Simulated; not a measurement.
Compare A (`C[N](C)[SnH2][OH]`) with its isomer B (`C[NH][SnH2][O]C`).

Calculated with an electronic-structure code (gas phase, PBE0-D4/def2-TZVP geometries, no zero-point term in ΔE). CCSD(T)/CBS is the MP2 limit (def2-TZVPP, def2-QZVPP) plus CCSD(T) − MP2 in def2-TZVPP, frozen cores. DFT in def2-TZVPP. B3LYP here is the variant with VWN-RPA as its local correlation; programs differ in this. def2 core potentials past Kr. For Sn outer-core shells are correlated without core-valence functions, which leaves a few kJ/mol of doubt a bond. One conformer a species, not always the lowest.

Q: Which isomer does CCSD(T)/CBS put lower? Give the gap. (An estimate is asked.)

A: the program gave: A, by 30.7 kJ/mol.

Q: Give E(B) − E(A) in kJ/mol with CCSD(T)/def2-TZVPP, B3LYP-D4, B2PLYP, MP2/def2-TZVPP, ωB97M-V, PBE-D4, HF/def2-TZVPP. (Estimate.)

A: the program gave: CCSD(T)/def2-TZVPP 29.8, B3LYP-D4 25.7, B2PLYP 26.9, MP2/def2-TZVPP 34.9, ωB97M-V 28.2, PBE-D4 29.3, HF/def2-TZVPP 18.0. None reverses the order clearly.

Largest T1 diagnostic: 0.013.

In def2-TZVPP, CCSD(T) changes the Hartree–Fock value by +11.8 kJ/mol (the triples alone add +1.4 kJ/mol) and MP2 changes it by +16.9 kJ/mol.

Wall times of runs on species here (14 atoms): PBE0-D4/def2-TZVPP single point (2 runs), 1.8 to 2.9 s each; PBE0-D4/def2-TZVP relaxation (2 runs), 16 to 26 s each. They ran on one NVIDIA H100 GPU, with 2 threads of AMD EPYC 7R13. The hosts and some GPUs were shared, and the program was a development build.
